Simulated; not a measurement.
These are the eigenvalues of the occupied orbitals of an atom or ion with whole-number occupations (eV). All-electron calculation, Dirac Kohn-Sham, PBEsol, spin-unpolarised, spherical densities, point nucleus. Program: a radial shooting solver on a logarithmic mesh with Libxc functionals.

| orbital | eigenvalue |
|---|---|
| 1s1/2 | -115798.2 |
| 2s1/2 | -21625.74 |
| 2p1/2 | -20848.78 |
| 2p3/2 | -17020.91 |
| 3s1/2 | -5458.339 |
| 3p1/2 | -5106.256 |
| 3p3/2 | -4224.298 |
| 3d3/2 | -3668.586 |
| 3d5/2 | -3489.713 |
| 4s1/2 | -1390.221 |
| 4p1/2 | -1231.871 |
| 4p3/2 | -1001.850 |
| 4d3/2 | -750.1921 |
| 4d5/2 | -707.9133 |
| 4f5/2 | -377.1393 |
| 4f7/2 | -366.1257 |
| 5s1/2 | -308.7790 |
| 5p1/2 | -247.3782 |
| 5p3/2 | -192.8787 |
| 5d3/2 | -103.2542 |
| 5d5/2 | -95.1825 |
| 6s1/2 | -47.6561 |
| 6p1/2 | -29.9487 |
| 6p3/2 | -21.0486 |
| 7s1/2 | -4.2742 |
| 5f5/2 | -3.7197 |
| 5f7/2 | -2.8901 |
| 6d3/2 | -2.6607 |
| 6d5/2 | -2.1671 |

Which element is it, and in what charge state? The configuration may be excited. Open shells, if any, are shared by 2j + 1.

Answer. Z = 92, uranium, charge 0: U in [Rn] 5f3 6d1 7s2. The list shows which subshells hold electrons but not how many an open one holds; the 1s level, -4255.5 hartree, gives Z - s = 92.3 by -(Z - s)^2/2, which with screening and relativity narrows Z to a few neighbours, and the depths of the outer levels then fix element, charge and occupations together.

Cost: the run behind this took 0.31 s of wall time on one thread (processor not recorded).
